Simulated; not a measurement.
Isolated molecules relaxed with PBE0-D4/def2-TZVP; ΔE leaves out vibrations. CCSD(T)/CBS is the MP2 limit (def2-TZVPP, def2-QZVPP) plus CCSD(T) − MP2 in def2-TZVPP, frozen cores. This one scheme is used for every species. DFT in def2-TZVPP. B3LYP here is the variant with VWN-RPA as its local correlation; programs differ in this. Each species was taken in one conformer, which may not be the lowest.

`CCO[Si](O)(O)O` + H₂ → `O[SiH](O)O` + ethanol  (hydrogenolysis of the Si–O bond)

```tsv
species	B3LYP-D4 energy (Eh)
`CCO[Si](O)(O)O`	-671.85719
H₂	-1.18011
`O[SiH](O)O`	-517.87867
`CCO`	-155.11881
```

(1) Work out ΔE.

Largest T1 diagnostic among the species: 0.011.

Results:

(1) ΔE = (-517.87867) + (-155.11881) − (-671.85719) − (-1.18011) = 0.03982 Eh = +104.5 kJ/mol. CCSD(T)/CBS gives +103.2 kJ/mol.

From PBE to PBE0 (25 % exact exchange), in def2-TZVPP and without D4, ΔE moves by +3.9 kJ/mol. In def2-TZVPP, CCSD(T) changes the Hartree–Fock value by +10.2 kJ/mol (the triples alone add +2.9 kJ/mol) and MP2 changes it by +14.3 kJ/mol.

Wall times of runs on species here (2 to 9 atoms): CCSD(T)/def2-QZVPP single point, 0.15 s; PBE0-D4/def2-TZVP vibrational analysis (3 runs), 0.15 to 90 s each. They ran on 2 threads (processor not recorded). The program was a development build.
